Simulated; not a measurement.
Consider the ligand exchange at the Si–C bond: `BC[SiH](O)F` + `N[SiH](O)Cl` → `O[Si@H](F)N[Si@H](O)Cl` + `BC`.

Computed with an electronic-structure code on PBE0-D4/def2-TZVP structures; ΔE is electronic, products minus reactants. CCSD(T)/CBS adds triple-zeta CCSD(T) − MP2 to the extrapolated MP2 energy (def2 sets, frozen cores). This one scheme is used for every species. Functionals use def2-TZVPP. One conformer a species, not always the lowest.

`BC[SiH](O)F`:

```xyz
11

B    -0.663    0.596   -1.382
C     0.636    0.425   -0.581
Si    0.225   -0.150    1.151
O    -0.828   -1.395    1.176
F     1.607   -0.587    1.823
H    -1.094   -0.303   -2.045
H    -1.299    1.609   -1.313
H     1.184    1.359   -0.410
H     1.317   -0.337   -0.975
H    -0.366    0.902    1.997
H    -0.719   -2.120    0.559
```

`N[SiH](O)Cl`:

```xyz
8

N     1.049    0.587   -0.106
Si   -0.562    0.044   -0.074
O    -0.643   -1.571   -0.285
Cl   -1.268    0.639    1.765
H     1.338    1.373    0.451
H     1.631    0.458   -0.917
H    -1.479    0.579   -1.097
H    -0.066   -2.108    0.263
```

`O[Si@H](F)N[Si@H](O)Cl`:

```xyz
12

O    -0.719    0.792   -1.536
Si   -1.419    0.405   -0.100
F    -1.746    1.784    0.633
N    -0.306   -0.566    0.736
Si    1.418   -0.598    0.665
O     1.917    0.398   -0.513
Cl    1.975   -2.552    0.345
H    -1.041    1.577   -1.984
H    -2.711   -0.290   -0.241
H    -0.724   -1.295    1.300
H     2.075   -0.203    1.921
H     1.282    0.549   -1.225
```

`BC`:

Z-matrix (Å, degrees):
```
C
B 1 1.548
H 1 1.091 2 115.2
H 1 1.105 2 103.3 3 -114.8
H 1 1.091 2 115.2 3 130.4
H 2 1.199 1 120.9 3 -157.0
H 2 1.199 1 120.9 3 26.7
```

```tsv
level	ΔE (kcal/mol)
PBE0	-14.0
CCSD/def2-TZVPP	-16.1
```

**Question.** What does CCSD(T)/CBS give? (Estimate.)

**Answer.** The program gave: -15.7 kcal/mol. The listed levels differ from it by 1.7, -0.4 kcal/mol.

Largest T1 diagnostic among the species: 0.012.

From PBE to PBE0 (25 % exact exchange), in def2-TZVPP and without D4, ΔE moves by −1.0 kcal/mol. The D4 term adds −1.4 kcal/mol with B3LYP and −0.8 kcal/mol with PBE0; it sums over pairs of atoms, weighted by their polarisabilities, and B3LYP, whose exchange is more repulsive, gets the larger term.

B3LYP here is the variant with VWN-RPA as its local correlation; programs differ in this.

CCSD(T)/CBS has its own doubt, a few kJ/mol and more with outer-core shells, so smaller differences from it don't rank the levels.

Wall-clock times of runs on species here (7 to 12 atoms): PBE0-D4/def2-TZVPP single point (4 runs), 1.3 to 6.5 s each on 2 to 4 threads, plus one NVIDIA H100 GPU for one of the runs; PBE0-D4/def2-TZVP relaxation (4 runs), 12 to 80 s each on 2 to 4 threads, plus one NVIDIA H100 GPU for one of the runs; CCSD(T)/def2-TZVPP single point (4 runs), 7 s to 2.5 min each on 2 to 4 threads, plus one NVIDIA H100 GPU for one of the runs; PBE0-D4/def2-TZVP vibrational analysis (3 runs), 38 s to 2.2 min each on 2 to 4 threads. They ran on AMD EPYC 7R13 or Arm Neoverse V1 (where recorded). Some hosts and some GPUs were shared, and the program was a development build.
